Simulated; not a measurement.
Ideal-gas functions of BCl2H3OSi (`[SiH3]OB(Cl)Cl`) at 800 K and 1 bar, from a frequency run at PBE0-D4/def2-TZVP.

Molar mass 128.83 g/mol, point group Cs (symmetry number 1), electronic degeneracy 1, moments of inertia 148.607, 330.225, 472.849 u Å². Harmonic wavenumbers (cm⁻¹, unscaled): 76, 95, 101, 246, 345, 509, 530, 719, 728, 848, 942, 955, 959, 967, 1403, 2250, 2259, 2271.

Use S(trans) = R[1.5 ln M + 2.5 ln T − 1.1517]; rotational temperatures θ = 24.2544 K / I; S(rot) = R[ln(√π/σ · √(T³/θAθBθC)) + 1.5]; for each mode x = 1.438777 ν̃/T, S = R[x/(eˣ − 1) − ln(1 − e⁻ˣ)] and H = RT x/(eˣ − 1); 1 cm⁻¹ = 0.0119627 kJ/mol; R = 8.31446 J/(mol·K).

**Question.** By hand: the entropy, in J/(mol·K).

**Answer.** Translation 190.0. Rotation: θ = 0.1632, 0.0734, 0.0513 K, giving 131.3. Vibration, mode by mode: 24.87, 23.02, 22.51, 15.16, 12.41, 9.33, 9.02, 6.73, 6.64, 5.57, 4.86, 4.77, 4.74, 4.69, 2.52, 0.75, 0.74, 0.72, in all 159.1. Electronic 0.0. Sum 480.4 J/(mol·K).

**Question.** By hand: H − E and G − E in kJ/mol, counted from the electronic energy.

**Answer.** Zero-point energy ½ × 16203 × 0.0119627 = 96.9; thermal vibration 58.7; translation, rotation and pV give 4 RT = 26.6. H − E = 182.2 kJ/mol, and G − E = 182.2 − 800 × 480.4/1000 = -202.1 kJ/mol.

Vibration gives 33 % of the entropy, 70.4 J/(mol·K) of it from the modes under 150 cm⁻¹: soft modes count most, and the harmonic formula is weakest for them. The sum counts one conformer and one mirror image; others add a mixing term.

Wall-clock times of runs on this molecule (8 atoms): PBE0-D4/def2-TZVP relaxation, 78 s; PBE0-D4/def2-TZVP vibrational analysis, 1.7 min. They ran on 4 threads of Arm Neoverse V2. The hosts were shared, so the times are rough. The program was a development build.
